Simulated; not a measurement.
Relaxation of mer-Cr(NCMe)3(CO)3 (C₉H₉CrN₃O₃) with RKS r2SCAN-D4/def2-SVP.

```sh
$ dft run in.yaml --threads 2 --pin off --events-out ev --progress --plain --max-ram 22528MiB --backend cuda --devices 0, --max-vram 18GiB
```

```yaml
crystal:
  periodic: [false, false, false]
  atoms:
    - {symbol: C, position_ang: [-0.679100, -0.013050, 3.072370]}
    - {symbol: C, position_ang: [-0.770550, -0.013740, 4.510600]}
    - {symbol: C, position_ang: [-0.693270, 0.017320, -3.077480]}
    - {symbol: C, position_ang: [-0.794480, 0.028620, -4.514930]}
    - {symbol: C, position_ang: [2.400660, -0.010950, 0.000880]}
    - {symbol: C, position_ang: [3.840580, -0.013350, 0.006340]}
    - {symbol: C, position_ang: [-2.516720, 0.003720, -0.000280]}
    - {symbol: C, position_ang: [-0.862270, 1.855140, 0.008830]}
    - {symbol: C, position_ang: [-0.875100, -1.859290, -0.011130]}
    - {symbol: Cr, position_ang: [-0.679280, -0.002560, -0.002540]}
    - {symbol: N, position_ang: [-0.640120, -0.010050, 1.914520]}
    - {symbol: N, position_ang: [-0.647650, 0.008190, -1.919950]}
    - {symbol: N, position_ang: [1.244650, -0.008640, -0.003780]}
    - {symbol: O, position_ang: [-3.675010, 0.007770, 0.000770]}
    - {symbol: O, position_ang: [-1.204310, 2.957880, 0.019440]}
    - {symbol: O, position_ang: [-1.225350, -2.959240, -0.014140]}
    - {symbol: H, position_ang: [-1.818960, -0.004450, 4.810730]}
    - {symbol: H, position_ang: [-0.278070, 0.869450, 4.918920]}
    - {symbol: H, position_ang: [-0.294420, -0.906750, 4.916940]}
    - {symbol: H, position_ang: [-1.839630, 0.135470, -4.807650]}
    - {symbol: H, position_ang: [-0.405820, -0.903530, -4.926380]}
    - {symbol: H, position_ang: [-0.225400, 0.863500, -4.925380]}
    - {symbol: H, position_ang: [4.215660, -0.631250, -0.810290]}
    - {symbol: H, position_ang: [4.209550, -0.413830, 0.951290]}
    - {symbol: H, position_ang: [4.214390, 1.003590, -0.117690]}
basis:
  gaussian: {orbitals: def2-SVP}
hamiltonian: {xc: r2scan, dispersion: d4}
scf: {lower_state_search: "off"}
output: {orbitals: {seedname: orbitals}}
relax: {f_tol: 0.03, max_steps: 70}
```

Run time 24 s (2 threads of AMD EPYC 7R13 on a shared host and a share (18 GiB) of an NVIDIA H100 80GB HBM3), peak host memory 1 GiB.

Positions (Å) and forces (eV/Å) at steps 1, 2, 3, 4, 5, 6, 7 of 7:

```xyz
25
step=1 energy=-48483.2363 eV
C    -0.679   -0.013    3.072    0.092    0.001    0.786
C    -0.771   -0.014    4.511    0.020   -0.003   -0.272
C    -0.693    0.017   -3.077    0.087    0.001   -0.788
C    -0.794    0.029   -4.515    0.022    0.000    0.266
C     2.401   -0.011    0.001    0.850   -0.011    0.002
C     3.841   -0.013    0.006   -0.201    0.011   -0.005
C    -2.517    0.004    0.000    0.641   -0.003    0.004
C    -0.862    1.855    0.009   -0.270   -0.283    0.004
C    -0.875   -1.859   -0.011   -0.263    0.310    0.010
Cr   -0.679   -0.003   -0.003   -0.806    0.005   -0.013
N    -0.640   -0.010    1.915    0.038   -0.006   -0.490
N    -0.648    0.008   -1.920    0.046   -0.002    0.495
N     1.245   -0.009   -0.004   -0.305    0.000    0.000
O    -3.675    0.008    0.001   -0.620    0.002    0.000
O    -1.204    2.958    0.019    0.085    0.677    0.001
O    -1.225   -2.959   -0.014    0.075   -0.700   -0.006
H    -1.819   -0.004    4.811   -0.352    0.003    0.211
H    -0.278    0.869    4.919    0.148    0.280    0.235
H    -0.294   -0.907    4.917    0.142   -0.283    0.236
H    -1.840    0.135   -4.808   -0.350    0.036   -0.207
H    -0.406   -0.904   -4.926    0.116   -0.296   -0.235
H    -0.225    0.864   -4.925    0.171    0.265   -0.236
H     4.216   -0.631   -0.810    0.211   -0.197   -0.252
H     4.210   -0.414    0.951    0.207   -0.128    0.293
H     4.214    1.004   -0.118    0.217    0.320   -0.038
25
step=2 energy=-48483.3672 eV
C    -0.678   -0.014    3.106    0.089    0.003   -0.208
C    -0.748   -0.015    4.553   -0.013   -0.002   -0.114
C    -0.691    0.017   -3.111    0.090   -0.005    0.210
C    -0.770    0.028   -4.556   -0.012    0.001    0.112
C     2.399   -0.011    0.000   -0.257   -0.005   -0.003
C     3.846   -0.013    0.005   -0.073    0.008   -0.002
C    -2.562    0.005    0.001    0.154    0.000   -0.004
C    -0.903    1.868    0.010   -0.253    0.208   -0.010
C    -0.917   -1.870   -0.009   -0.255   -0.203   -0.024
Cr   -0.726   -0.002   -0.002   -0.522   -0.002    0.022
N    -0.660   -0.010    1.938   -0.056   -0.002    0.435
N    -0.667    0.009   -1.942   -0.059    0.005   -0.432
N     1.232   -0.008   -0.003    0.677   -0.001    0.003
O    -3.726    0.009    0.002   -0.075    0.000    0.002
O    -1.202    2.989    0.018    0.197   -0.075    0.003
O    -1.224   -2.989   -0.016    0.198    0.073    0.009
H    -1.797   -0.006    4.881   -0.087    0.001    0.058
H    -0.248    0.872    4.966    0.046    0.079    0.067
H    -0.265   -0.912    4.964    0.044   -0.080    0.067
H    -1.816    0.134   -4.877   -0.086    0.009   -0.056
H    -0.374   -0.908   -4.974    0.037   -0.083   -0.067
H    -0.194    0.867   -4.971    0.052    0.075   -0.067
H     4.232   -0.634   -0.815    0.054   -0.055   -0.070
H     4.227   -0.416    0.953    0.053   -0.036    0.081
H     4.232    1.008   -0.120    0.058    0.088   -0.010
25
step=3 energy=-48483.4078 eV
C    -0.681   -0.014    3.130    0.047    0.002   -0.119
C    -0.719   -0.016    4.580   -0.024   -0.001    0.005
C    -0.693    0.017   -3.130    0.048   -0.003    0.120
C    -0.740    0.027   -4.580   -0.024    0.001   -0.004
C     2.386   -0.010    0.000   -0.137    0.000   -0.003
C     3.836   -0.012    0.002    0.026    0.001    0.000
C    -2.614    0.006    0.002    0.069    0.000    0.009
C    -0.934    1.878    0.007   -0.124    0.237    0.032
C    -0.947   -1.878   -0.013   -0.127   -0.236    0.031
Cr   -0.783   -0.001    0.000   -0.140   -0.002   -0.046
N    -0.694   -0.010    1.961   -0.062   -0.003    0.163
N    -0.700    0.009   -1.962   -0.060    0.005   -0.171
N     1.220   -0.007   -0.003    0.252    0.000    0.008
O    -3.779    0.010    0.003    0.003    0.000   -0.002
O    -1.170    3.016    0.015    0.137   -0.261   -0.014
O    -1.192   -3.014   -0.018    0.140    0.262   -0.010
H    -1.764   -0.007    4.937    0.044    0.000   -0.024
H    -0.211    0.872    4.990   -0.010   -0.024   -0.021
H    -0.227   -0.915    4.987   -0.010    0.024   -0.021
H    -1.781    0.132   -4.931    0.044   -0.004    0.024
H    -0.332   -0.910   -4.995   -0.007    0.025    0.022
H    -0.156    0.868   -4.989   -0.012   -0.022    0.021
H     4.226   -0.635   -0.820   -0.024    0.017    0.022
H     4.222   -0.417    0.952   -0.024    0.011   -0.026
H     4.228    1.011   -0.122   -0.025   -0.028    0.003
25
step=4 energy=-48483.4163 eV
C    -0.693   -0.014    3.129    0.027    0.001   -0.065
C    -0.722   -0.017    4.579   -0.014    0.000    0.004
C    -0.705    0.017   -3.130    0.027   -0.002    0.065
C    -0.742    0.026   -4.579   -0.013    0.000   -0.004
C     2.378   -0.011    0.000   -0.077    0.000   -0.002
C     3.828   -0.011    0.002    0.012    0.002    0.000
C    -2.626    0.007    0.002   -0.008    0.000    0.003
C    -0.915    1.878    0.008   -0.084    0.118    0.019
C    -0.932   -1.879   -0.012   -0.090   -0.135    0.018
Cr   -0.796   -0.001    0.000   -0.096   -0.002   -0.025
N    -0.716   -0.010    1.961    0.002   -0.001    0.075
N    -0.722    0.009   -1.962    0.004    0.003   -0.079
N     1.213   -0.009   -0.002    0.117    0.001    0.003
O    -3.792    0.013    0.004    0.054    0.000    0.000
O    -1.106    3.022    0.014    0.077   -0.097   -0.008
O    -1.135   -3.022   -0.019    0.083    0.116   -0.006
H    -1.763   -0.008    4.943    0.020    0.000   -0.013
H    -0.211    0.871    4.985   -0.005   -0.014   -0.013
H    -0.227   -0.915    4.982   -0.004    0.014   -0.013
H    -1.780    0.130   -4.937    0.020   -0.002    0.012
H    -0.331   -0.910   -4.991   -0.003    0.015    0.014
H    -0.155    0.868   -4.984   -0.006   -0.014    0.014
H     4.218   -0.632   -0.821   -0.014    0.009    0.013
H     4.215   -0.415    0.951   -0.014    0.006   -0.015
H     4.218    1.013   -0.123   -0.015   -0.017    0.002
25
step=5 energy=-48483.4219 eV
C    -0.695   -0.013    3.125    0.008    0.000    0.017
C    -0.714   -0.017    4.574    0.003    0.000   -0.004
C    -0.706    0.017   -3.126    0.008    0.000   -0.018
C    -0.732    0.026   -4.575    0.003    0.000    0.004
C     2.353   -0.010   -0.001    0.013    0.000    0.000
C     3.802   -0.012    0.000    0.005   -0.001    0.000
C    -2.657    0.008    0.003    0.122   -0.001    0.000
C    -0.904    1.884    0.009    0.008    0.006    0.000
C    -0.919   -1.883   -0.010    0.009   -0.005    0.000
Cr   -0.823    0.000    0.000   -0.094    0.000    0.000
N    -0.735   -0.009    1.959   -0.005    0.000   -0.017
N    -0.741    0.010   -1.959   -0.004    0.000    0.018
N     1.189   -0.007   -0.002   -0.026    0.000    0.000
O    -3.821    0.013    0.005   -0.043    0.000    0.000
O    -1.025    3.037    0.014    0.003   -0.036    0.000
O    -1.048   -3.035   -0.017    0.002    0.035    0.001
H    -1.753   -0.009    4.943   -0.001    0.000    0.006
H    -0.200    0.870    4.978    0.000   -0.001   -0.002
H    -0.216   -0.916    4.973    0.000    0.000   -0.002
H    -1.768    0.128   -4.938   -0.001    0.000   -0.006
H    -0.317   -0.910   -4.982    0.001    0.001    0.002
H    -0.144    0.867   -4.975    0.000   -0.001    0.002
H     4.190   -0.633   -0.822   -0.003   -0.001   -0.001
H     4.188   -0.417    0.949   -0.003   -0.001    0.001
H     4.192    1.011   -0.124   -0.003    0.002    0.000
25
step=6 energy=-48483.4224 eV
C    -0.695   -0.013    3.126   -0.004    0.000   -0.003
C    -0.706   -0.018    4.575    0.007    0.000    0.003
C    -0.705    0.017   -3.126   -0.004    0.001    0.003
C    -0.723    0.026   -4.575    0.008   -0.001   -0.003
C     2.344   -0.010   -0.002    0.012    0.000    0.000
C     3.793   -0.011   -0.001   -0.006    0.000    0.000
C    -2.659    0.008    0.003   -0.069    0.001    0.001
C    -0.907    1.884    0.009   -0.002    0.002    0.000
C    -0.923   -1.881   -0.009   -0.001   -0.001    0.000
Cr   -0.831    0.001    0.000    0.017   -0.001   -0.001
N    -0.741   -0.008    1.959   -0.001    0.000   -0.005
N    -0.747    0.011   -1.959    0.000   -0.001    0.006
N     1.179   -0.007   -0.002    0.000    0.000    0.000
O    -3.825    0.011    0.005    0.039    0.000    0.000
O    -1.020    3.037    0.014    0.000   -0.007    0.000
O    -1.047   -3.034   -0.015    0.000    0.006    0.000
H    -1.742   -0.010    4.951   -0.001    0.000   -0.002
H    -0.189    0.869    4.975    0.001   -0.001    0.000
H    -0.206   -0.917    4.969    0.001    0.001    0.000
H    -1.756    0.127   -4.946   -0.001    0.000    0.002
H    -0.303   -0.910   -4.978    0.001    0.001    0.000
H    -0.133    0.868   -4.971    0.001    0.000    0.000
H     4.179   -0.633   -0.825    0.000    0.002    0.003
H     4.179   -0.417    0.947    0.001    0.001   -0.004
H     4.182    1.012   -0.125    0.000   -0.004    0.000
25
step=7 energy=-48483.4226 eV
C    -0.696   -0.013    3.125    0.007    0.000    0.001
C    -0.700   -0.018    4.574   -0.005    0.000   -0.001
C    -0.706    0.017   -3.125    0.007    0.000   -0.001
C    -0.715    0.025   -4.574   -0.005    0.000    0.001
C     2.340   -0.009   -0.002    0.001    0.000    0.000
C     3.789   -0.011   -0.003    0.000    0.000    0.000
C    -2.665    0.009    0.003   -0.004    0.000    0.000
C    -0.911    1.884    0.009   -0.002   -0.003    0.000
C    -0.927   -1.881   -0.009   -0.001    0.004    0.000
Cr   -0.835    0.001    0.001   -0.003    0.000    0.000
N    -0.744   -0.008    1.959   -0.003    0.000    0.000
N    -0.750    0.011   -1.958   -0.002    0.000    0.000
N     1.176   -0.007   -0.002   -0.004   -0.001    0.000
O    -3.831    0.013    0.005    0.005    0.000    0.000
O    -1.025    3.037    0.015    0.000    0.003    0.000
O    -1.050   -3.033   -0.015   -0.001   -0.003    0.000
H    -1.734   -0.010    4.955    0.003    0.000    0.002
H    -0.181    0.869    4.973    0.001    0.001   -0.001
H    -0.198   -0.917    4.967    0.001   -0.001   -0.002
H    -1.747    0.125   -4.950    0.003    0.000   -0.003
H    -0.293   -0.910   -4.976    0.001   -0.001    0.002
H    -0.125    0.868   -4.967    0.001    0.001    0.002
H     4.175   -0.633   -0.826    0.000    0.000    0.000
H     4.175   -0.418    0.946    0.000    0.000    0.000
H     4.179    1.011   -0.126    0.000    0.000    0.000
```

The restricted singlet is unstable towards broken spin symmetry in Hartree–Fock (as tested in another run); at r2SCAN-D4/def2-SVP this wasn't settled. Another isomer (singlet) lies 0.34 eV lower at PBE0-D4/def2-TZVP; other spin states weren't run for this one.
